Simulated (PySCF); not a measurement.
Match each property card to its molecule.

Structures:
1. `[F][Pt-2]([F])([F])([F])([F])[F]`
2. `[SiH2]1C[SiH](C(F)F)C1`
3. `C[C@@H]1C[C@@H]2CC[C@H]1N2`
4. `CC(C)N`
5. `[H][Te][H]`
6. `C[N]=[W]([Cl])([Cl])([Cl])[Cl]`

Card P (geometry PBE0-D3(BJ)/def2-SVP):
- Rotational constants A, B, C: 3.189, 2.091, 1.897 GHz
- Static isotropic polarisability (B3LYP/def2-SVPD): 85.6 au
- Dipole moment (B3LYP/def2-SVPD): 1.10 D
- 13C chemical shifts (computed TMS as zero) by class (GIAO PBE0/pcSseg-1): 62.8 (1 C), 59.4 (1 C), 40.5 (1 C), 36.0 (1 C), 34.3 (1 C), 26.6 (1 C), 18.6 (1 C) ppm
- HOMO energy (B3LYP/def2-SVPD): -6.51 eV
- Point group: C1

Card Q (geometry PBE0-D3(BJ)/def2-SVP):
* Rotational constants A, B, C: 0.861, 0.856, 0.704 GHz
* Static isotropic polarisability (CAM-B3LYP/def2-SVPD): 127.2 au
* HOMO energy (CAM-B3LYP/def2-SVPD): -9.77 eV
* 13C chemical shifts (computed TMS as zero) by class (GIAO KT2/pcSseg-1 (def2-TZVP on W)): 54.9 (1 C) ppm
* Strongest line among the 10 lowest singlet transitions (TDDFT CAM-B3LYP/def2-SVPD): S6 at 3.80 eV (326 nm, f = 0.061)
* Dipole moment (CAM-B3LYP/def2-SVPD): 4.28 D

Card R (geometry PBE0-D3(BJ)/def2-SVP):
* Rotational constants A, B, C: 1.748, 1.747, 1.747 GHz
* HOMO energy (PBE0/pcSseg-1 (def2-TZVP on Pt)): 2.16 eV
* Point group: Oh

Card S (geometry PBE0-D3(BJ)/def2-SVP):
- Rotational constants A, B, C: 8.413, 8.005, 4.689 GHz
- Static isotropic polarisability (CAM-B3LYP/def2-SVPD): 49.1 au
- 13C chemical shifts (computed TMS as zero) by class (GIAO B97-2/pcSseg-2): 47.1 (1 C), 27.1 (2 C) ppm
- Lowest triplet excitation (Tamm–Dancoff) (TDA CAM-B3LYP/def2-SVPD): 6.08 eV
- Point group: Cs
- Strongest line among the 10 lowest singlet transitions (TDDFT CAM-B3LYP/def2-SVPD): S4 at 7.98 eV (155 nm, f = 0.078)

Card T (geometry PBE0-D3(BJ)/def2-SVP):
- Rotational constants A, B, C: 3.085, 1.173, 1.135 GHz
- Static isotropic polarisability (B3LYP/def2-SVPD): 88.6 au
- Core binding energies (ΔSCF SCAN, pcX-2 on the ionised atom, pcseg-1 elsewhere, spin-free X2C, 2p3/2 from a spin–orbit splitting computed afterwards within the 2p shell): Si2p3/2 106.6, Si2p3/2 106.6, C1s 289.7 (×2), C1s 294.7, F1s 692.9 (×2), Si1s 1846.4, Si1s 1846.4 eV
- 13C chemical shifts (computed TMS as zero) by class (GIAO PBE0/pcSseg-1): 123.6 (1 C), -9.1 (2 C) ppm
- Isotropic shieldings of nuclei other than C and H, by class (GIAO PBE0/pcSseg-1): 332 (2 F), 361 (1 Si), 380 (1 Si) ppm
- Dipole moment (B3LYP/def2-SVPD): 2.01 D
- Point group: C1

Card U (geometry PBE0-D3(BJ)/def2-SVP):
- Rotational constants A, B, C: 184.803, 180.484, 91.309 GHz
- Static isotropic polarisability (CAM-B3LYP/def2-SVPD): 43.7 au
- Lowest singlet excitation (TDDFT CAM-B3LYP/def2-SVPD): 4.14 eV (300 nm, f = 0.000)
- Lowest triplet excitation (Tamm–Dancoff) (TDA CAM-B3LYP/def2-SVPD): 3.67 eV
- Strongest line among the 10 lowest singlet transitions (TDDFT CAM-B3LYP/def2-SVPD): S10 at 8.04 eV (154 nm, f = 0.282)
- Dipole moment (CAM-B3LYP/def2-SVPD): 0.18 D

Each SMILES stands for a single optimised conformer of the isolated species (atoms past krypton carry core potentials, spin–orbit coupling is left out); the electronic structure was computed with PySCF and density fitting. NMR classes are plain means over equivalent atoms (diastereotopic ones count apart unless rotation or inversion swaps them), as if these changed places fast.

**Question.** Which card belongs to which structure?

**Answer.** P = 3, Q = 6, R = 1, S = 4, T = 2, U = 5. What ties each card to its structure:
- 1 (card R), [PtF6]2-, monoisotopic mass 309.0 u, 7 heavy atoms: point group Oh; a HOMO at 2.16 eV for the only species of charge -2; a spherical top (constants that symmetry makes equal differ by optimisation noise) with C = 1.747 GHz.
- 2 (card T), C3H8F2Si2, monoisotopic mass 138.0 u, 7 heavy atoms: 3 C in 2 classes; core lines of C, F and Si; the least shielded carbon (123.6 ppm) is a CHF2 carbon; an asymmetric top with C = 1.135 GHz; polarisability 88.6 au for 72 electrons; dipole 2.01 D.
- 3 (card P), C7H13N, monoisotopic mass 111.1 u, 8 heavy atoms: 7 C in 7 classes; the least shielded carbon (62.8 ppm) is an sp3 carbon bound to nitrogen; an asymmetric top with C = 1.897 GHz; polarisability 85.6 au for 62 electrons; dipole 1.10 D.
- 4 (card S), C3H9N, monoisotopic mass 59.1 u, 4 heavy atoms: 3 C in 2 classes; point group Cs; the least shielded carbon (47.1 ppm) is an sp3 carbon bound to nitrogen; an asymmetric top with C = 4.689 GHz; polarisability 49.1 au for 34 electrons.
- 5 (card U), H2Te, monoisotopic mass 131.9 u, 1 heavy atom: an asymmetric top with C = 91.309 GHz, the highest such constant on the cards; polarisability 43.7 au for 54 electrons; dipole 0.18 D.
- 6 (card Q), CH3Cl4NW, monoisotopic mass 352.9 u, 7 heavy atoms: 1 C in 1 class; a nearly oblate symmetric top with C = 0.704 GHz, the lowest such constant on the cards; polarisability 127.2 au for 158 electrons; dipole 4.28 D.

Run times: 17 timed runs behind this (inputs of 3 to 21 atoms) needed 1.8 s to 7.8 min of wall time each (median 56 s), on one thread of various AMD EPYC and Arm Neoverse processors (where recorded). Among them: PBE0/pcSseg-1 Pt:def2-TZVP NMR shielding (7 atoms), 12 s; B97-2/pcSseg-2 NMR shielding (13 atoms), 25 s; TDDFT CAM-B3LYP/def2-SVPD (3 runs, 3 to 13 atoms), 1.8 s to 2.1 min each; PBE0-D3(BJ)/def2-SVP geometry optimisation (6 runs, 3 to 21 atoms), 2.2 s to 4.2 min each; KT2/pcSseg-1 W:def2-TZVP NMR shielding (10 atoms), 94 s; TDDFT B3LYP/def2-SVPD (2 runs, 15 to 21 atoms), 3.9 to 7.8 min each. The times give a sense of scale, and aren't a controlled comparison. Some hosts were shared with other jobs.
